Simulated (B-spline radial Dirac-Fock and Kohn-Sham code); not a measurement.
Method: Dirac-Fock (average of configuration) total-energy differences with a finite nucleus, the Breit interaction including its frequency dependence, and self-energy and vacuum-polarisation corrections. Computed with an atomic code on a B-spline grid. Free neutral atoms.

Question: Order these X-ray lines by photon energy, lowest first.
A. Sb Kα2
B. Tb Kα1
C. Yb Kα1
D. Md Lγ5
E. Re Kα2
F. Ho Kα1

Answer: D (25408.1 eV), A (26108.4 eV), B (44479.8 eV), F (47544.3 eV), C (52385.1 eV), E (59713.2 eV).
